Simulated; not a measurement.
CH$_{5}$AlBP, SMILES `[PH2][Al]1[BH][CH2]1`. Total charge 0; spin multiplicity 1.

```json
{"atom": "P1", "x (Å)": "-1.866", "y (Å)": "1.565", "z (Å)": "0.393"}
{"atom": "Al2", "x (Å)": "-0.001", "y (Å)": "0.208", "z (Å)": "0.763"}
{"atom": "B3", "x (Å)": "1.342", "y (Å)": "-1.186", "z (Å)": "0.442"}
{"atom": "C4", "x (Å)": "0.530", "y (Å)": "-1.174", "z (Å)": "-0.772"}
{"atom": "H5", "x (Å)": "-1.559", "y (Å)": "2.340", "z (Å)": "1.547"}
{"atom": "H6", "x (Å)": "-1.094", "y (Å)": "2.399", "z (Å)": "-0.466"}
{"atom": "H7", "x (Å)": "2.332", "y (Å)": "-1.761", "z (Å)": "0.743"}
{"atom": "H8", "x (Å)": "-0.419", "y (Å)": "-0.631", "z (Å)": "-0.981"}
{"atom": "H9", "x (Å)": "0.736", "y (Å)": "-1.760", "z (Å)": "-1.669"}
```

Task: What are the harmonic wavenumbers in cm⁻¹ at PBE0-D4/def2-TZVP (finite differences of forces, unscaled)? (An estimate is asked.)

Result: Computed: 87, 121, 141, 240, 332, 396, 532, 614, 675, 734, 787, 833, 972, 1085, 1234, 1554, 2387, 2400, 2725, 2893, 3117.

Task: Is this a minimum?

Result: Yes, all 21 modes are real.

Task: Give the ideal-gas thermochemistry at 298.15 K and 1 bar (rigid rotor, harmonic oscillator; point group C1, symmetry number 1).

Result: Zero-point energy 142.7 kJ/mol; H(298) − E = 163.5 kJ/mol; entropy 339.7 J/(mol·K), of which translation 164.4, rotation 108.9, vibration 66.4; G(298) − E = 62.2 kJ/mol. Modes under 100 cm⁻¹ are hindered rotations or soft bends, so the harmonic entropy is rough.

Wall-clock times of runs on this molecule (9 atoms): PBE0-D4/def2-TZVP relaxation, 67 s; PBE0-D4/def2-TZVP vibrational analysis, 3.2 min. They ran on 2 threads of Intel Xeon Platinum 8175M. The hosts were shared with other jobs. The program was a development build.
